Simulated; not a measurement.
Saddle point of CH₈AsBO, singlet (CH₅BO ([BH2][O][CH3]) + AsH₃ → BAsH₄ ([BH2][AsH2]) + CH₄O ([CH3][OH]) (still joined by a long B–O bond); bonds formed: B1–As7, O2–H6; bonds broken: H6–As7; bonds weakened to dative contacts: B1–O2), PBE0-D4/def2-TZVP structure:

B1  (-0.210, 0.545, 1.022)
O2  (0.359, -0.795, 0.571)
C3  (-0.506, -1.584, -0.227)
H4  (-1.393, 0.661, 0.866)
H5  (0.301, 0.931, 2.032)
H6  (0.715, 0.265, -0.089)
As7  (0.569, 2.055, -0.463)
H8  (-1.386, -1.869, 0.355)
H9  (0.038, -2.476, -0.538)
H10  (-0.839, -1.033, -1.115)
H11  (2.068, 1.813, -0.565)
H12  (0.283, 1.485, -1.847)
(Å)

Energies are electronic, without zero-point energy. Barriers and step energies count from the start structure reached by relaxing down the imaginary mode; all methods use the PBE0-D4 structures, on which another method's saddle can fall below an end. Program: an electronic-structure code. Basis: def2-TZVPP, with def2-QZVPP for the basis limit. Cores are frozen in the correlated methods. Filled d shells of the heavier atoms are correlated. The def2 sets are not built for correlating such inner shells, so the correlated values are less sure here. B3LYP uses VWN-RPA correlation. Extrapolation: Hartree–Fock as exp(−7.88 √X), correlation as X^−2.97.

```csv
method,barrier (eV),step energy (eV)
SPW92,0.960,0.292
PBE-D4,?,0.535
BLYP-D4,1.623,0.767
r2SCAN-D4,1.433,0.572
B97M-V,1.701,0.674
PBE0-D4,1.453,0.508
B3LYP-D4,1.729,0.729
r2SCAN0-D4,1.543,0.544
BHLYP-D4,1.954,0.729
CAM-B3LYP-D4,?,0.703
wB97X-V,1.706,0.611
wB97M-V,1.690,0.608
B2PLYP,?,0.712
PBE-QIDH,1.554,0.504
RPA on PBE,1.700,0.643
HF,2.609,1.019
MP2,1.524,0.525
CCSD,1.839,0.638
CCSD(T),1.689,0.588
```

Problem. Fill in the withheld barriers. (Judge from chemistry; the value comes from the calculation.)

Solution. By the calculation: B2PLYP 1.735; CAM-B3LYP-D4 1.784; PBE-D4 1.291 eV. Each is the energy of the saddle less that of the start structure, by the same method.

For comparison, the barrier by CCSD(T) at an estimated basis limit (MP2 extrapolated from triple and quadruple zeta, plus CCSD(T) − MP2 in triple zeta) is 1.666 eV.

T1 diagnostic: at most 0.013.

Labels in which every atom is bracketed show which atoms are joined, not bond orders.

For scale, one of the runs: CCSD(T)/def2-TZVPP, 253 basis functions, launched by `dft run in.yaml --threads 8 --pin off --events-out ev --progress --plain --max-ram 19148MiB`. Time: 2.2 min of wall clock on 8 CPU threads of an Intel Xeon; the host was shared. Peak host memory: 5.8 GiB.
